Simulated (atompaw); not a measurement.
LDA (PW92) PAW (atompaw) dataset for holmium (Ho), non-relativistic all-electron reference.

* Element: Ho (Z = 67)
* Generator: atompaw 4.2.0.5
* Type: PAW
* Functional: LDA (PW92)
* Relativity: non-relativistic
* Frozen core: [Kr]
* Valence charge: 31
* Reference configuration: 4d10 4f11 5s2 5p6 5d0 6s2 6p0
* Partial waves: 5s (bound): rc 1.05 bohr; 6s (bound): rc 0.75 bohr; 5p (bound): rc 1.05 bohr; 6p (bound, empty): rc 0.65 bohr; 4d (bound): rc 1.05 bohr; 5d (bound, empty): rc 1.05 bohr; 4f (bound): rc 0.65 bohr; 4f channel at 0.7 Ry: rc 0.65 bohr
* Local potential: ultrasoft scheme with l = 4 at -0.5 Ry, radius 0.75 bohr
* Core correction: smooth core density matched at 0.70 bohr
* Augmentation charge: besselshape compensation charge, radius 0.80 bohr; PAW radius 1.05 bohr; waves and projectors: custom polynom2 7 10 vanderbiltortho

All-electron outer shells of the reference configuration (LDA (PW92), non-relativistic, ld1.x):

```csv
shell,level (eV),outermost node (bohr),outermost maximum (bohr)
4s,-353.35,0.29,0.52
4p,-284.50,0.28,0.52
4d,-160.71,0.25,0.53
5s,-43.05,0.66,1.22
5p,-25.02,0.68,1.34
4f,-7.41,–,0.51
6s,-3.64,1.67,3.65
5d,-1.94,0.75,2.03
6p,-1.37,1.95,4.81
```

(1) Does this generation succeed?

Answers

(1) No. atompaw 4.2.0.5 stopped with "atompaw: The overlap operator has at least one negative eigenvalue!": the overlap operator built from these waves and projectors is not positive definite.

Cost: the atompaw run behind this lasted 0.47 s of wall time on one thread (processor not recorded).
